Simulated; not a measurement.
Hf(C6H5F)2 (C12H10F2Hf), relaxed as a singlet with RKS r2SCAN-D4/def2-SVP, starting from the GFN2-xTB geometry. Force threshold 0.03 eV/Å.

In the def2 sets Hf takes a core potential; there is no spin–orbit coupling. The restricted singlet is unstable towards broken spin symmetry in Hartree–Fock (as tested in another run); at r2SCAN-D4/def2-SVP this wasn't settled. The relaxation made no stability test and no search for a lower SCF solution.

Start:

```xyz
25

Hf   -0.003   -0.011    0.011
C     1.473    1.136    1.233
F     2.813    1.044    1.164
C     0.816    2.064    0.416
C    -0.584    2.140    0.479
C    -1.296    1.301    1.350
C    -0.617    0.382    2.165
C     0.782    0.297    2.115
H     1.395    2.714   -0.222
H    -1.110    2.868   -0.123
H    -2.373    1.378    1.408
H    -1.166   -0.237    2.862
H     1.337   -0.379    2.748
C    -1.312   -0.691   -1.666
F    -2.493   -0.157   -2.025
C    -0.141   -0.190   -2.245
C     1.090   -0.738   -1.850
C     1.129   -1.767   -0.898
C    -0.059   -2.259   -0.333
C    -1.297   -1.723   -0.721
H    -0.208    0.584   -2.996
H     2.004   -0.385   -2.305
H     2.078   -2.198   -0.612
H    -0.028   -3.077    0.373
H    -2.230   -2.097   -0.328
```

| step | energy (eV) | largest force component (eV/Å) | SCF passes |
| --- | --- | --- | --- |
| 1 | -19323.6381 | 1.549 | 24 |
| 2 | -19324.6092 | 0.504 | 28 |
| 3 | -19324.6721 | 0.249 | 29 |
| 4 | -19324.6855 | 0.185 | 27 |
| 5 | -19324.6954 | 0.103 | 27 |
| 6 | -19324.6988 | 0.048 | 22 |
| 7 | -19324.7061 | 0.064 | 27 |
| 8 | -19324.7087 | 0.109 | 25 |
| 9 | -19324.7106 | 0.083 | 22 |
| 10 | -19324.7123 | 0.057 | 25 |
| 11 | -19324.7131 | 0.080 | 25 |
| 12 | -19324.7137 | 0.061 | 23 |
| 13 | -19324.7149 | 0.030 | 24 |
| 14 | -19324.7160 | 0.077 | 27 |
| 15 | -19324.7178 | 0.117 | 26 |
| 16 (rejected) | -19324.7148 | 0.303 | 27 |
| 17 (rejected) | -19324.6786 | 0.518 | 28 |
| 18 | -19324.7221 | 0.031 | 24 |
| 19 | -19324.7267 | 0.127 | 27 |
| 20 | -19324.7295 | 0.192 | 29 |
| 21 | -19324.7331 | 0.055 | 25 |
| 22 | -19324.7355 | 0.064 | 24 |
| 23 | -19324.7380 | 0.034 | 26 |
| 24 | -19324.7384 | 0.035 | 23 |
| 25 | -19324.7387 | 0.022 | 23 |

Force components are those of the run's own axes.

End:

Cartesian coordinates in Å:
```
Hf 0.337 -0.067 0.028
C 1.485 1.624 1.442
F 2.803 1.900 1.474
C 0.684 2.271 0.479
C -0.738 1.954 0.448
C -1.276 1.019 1.385
C -0.415 0.274 2.245
C 1.005 0.575 2.264
H 1.111 3.051 -0.152
H -1.396 2.499 -0.231
H -2.349 0.814 1.386
H -0.821 -0.459 2.944
H 1.686 0.075 2.954
C -1.246 -0.492 -1.742
F -2.302 0.254 -2.106
C 0.016 -0.229 -2.334
C 1.112 -1.120 -2.001
C 0.930 -2.170 -1.062
C -0.304 -2.322 -0.362
C -1.419 -1.459 -0.722
H 0.103 0.528 -3.114
H 2.081 -0.973 -2.482
H 1.772 -2.823 -0.815
H -0.456 -3.144 0.338
H -2.402 -1.581 -0.264
```

By distances, no bond broke or formed. The bond that changes most is Hf1–C2, from 2.23 to 2.49 Å (atoms count from 1).

No frequencies were taken in this run, so the end may be a saddle point.

Run time 4.2 min (4 threads of AMD EPYC 7R43 on a shared host), peak host memory 0.66 GiB.
